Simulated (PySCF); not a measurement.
**Simulated absorption spectrum**

Compound: WCpCl(CO)3, C8H5ClO3W (singlet state).
SMILES: `[O+]#[C-]->[W+]1234([Cl])(<-[C-]#[O+])(<-[C-]#[O+])<-[cH]5[cH]->1[cH]->2[cH-]->3[cH]->45`

Computed, not measured: PySCF, TDDFT B3LYP/def2-SVPD, vertical, gas phase, core orbitals frozen in the response, def2 core potentials past Kr. Isolated species at its PBE0-D3(BJ)/def2-SVP geometry, gas phase. Spin–orbit coupling is left out.

Broadening: Gaussians 0.3 eV wide at half height, area fixed by f = 4.319×10⁻⁹ ∫ε dν̃. The width is an assumption, not a result. The curve ends short of the highest state used, and states not computed would add to its high-energy end.

| E (eV) | ε (L mol⁻¹ cm⁻¹) |
| --- | --- |
| 2.11 | 0 |
| 2.18 | 1 |
| 2.25 | 3 |
| 2.32 | 13 |
| 2.39 | 45 |
| 2.45 | 110 |
| 2.52 | 247 |
| 2.59 | 429 |
| 2.66 | 568 |
| 2.73 | 564 |
| 2.80 | 419 |
| 2.87 | 231 |
| 2.94 | 95 |
| 3.00 | 35 |
| 3.07 | 8 |
| 3.14 | 2 |
| 3.21 | 1 |
| 3.28 | 5 |
| 3.35 | 14 |
| 3.42 | 31 |
| 3.49 | 53 |
| 3.55 | 75 |
| 3.62 | 129 |
| 3.69 | 302 |
| 3.76 | 714 |
| 3.83 | 1361 |
| 3.90 | 1957 |
| 3.97 | 2105 |
| 4.04 | 1728 |
| 4.11 | 1177 |

Problem. Locate the maxima and give the states behind the curve.

Solution. 460 nm (2.69 eV), ε about 590, made up of S2 (96%); 314 nm (3.95 eV), ε about 2100, made up of S4 (99%) (ε in L mol⁻¹ cm⁻¹; maxima over ε = 5, shares over 10%). The states used: S1 2.56 eV (f 0.0004); S2 2.70 eV (f 0.0063); S3 3.57 eV (f 0.0007); S4 3.95 eV (f 0.023); S5 4.23 eV (f 0.0002); S6 4.27 eV (f 0.0046); S7 4.39 eV (f 0.0024); S8 4.42 eV (f 0.0002); S9 4.57 eV (f 0.025); S10 4.71 eV (f 0.041).

Problem. Does any computed singlet lie in the visible range?

Solution. 2 computed singlets (S1 to S2) lie in the visible range (380 to 750 nm), the largest f among them at 459 nm, f = 0.0063; light of that wavelength is blue, and its complementary colour is yellow; a Tamm–Dancoff triplet lies at 543 nm, without intensity as long as spin–orbit coupling is left out.

Problem. On this curve, what absorbance would a 10⁻³ mol/L sample give at 365 nm over a 1 cm path?

Solution. 365 nm is 3.397 eV, where ε is about 25 L mol⁻¹ cm⁻¹, so A = ε c l ≈ 0.025 (Beer–Lambert, with the gas-phase spectrum and the assumed width).

Problem. What would ε be at 3.95 eV, the highest of these maxima, with half the width (0.15 eV)?

Solution. About 4200 L mol⁻¹ cm⁻¹ against 2120, a factor of about 1.98; a lone state at its own centre would give exactly 2.

The run took 81 s wall, 3.1 min CPU (with the writing of density and orbital grids) on 2 threads of an AMD EPYC 9R45, on a shared host, and the process peaked at 2.1 GiB of memory.
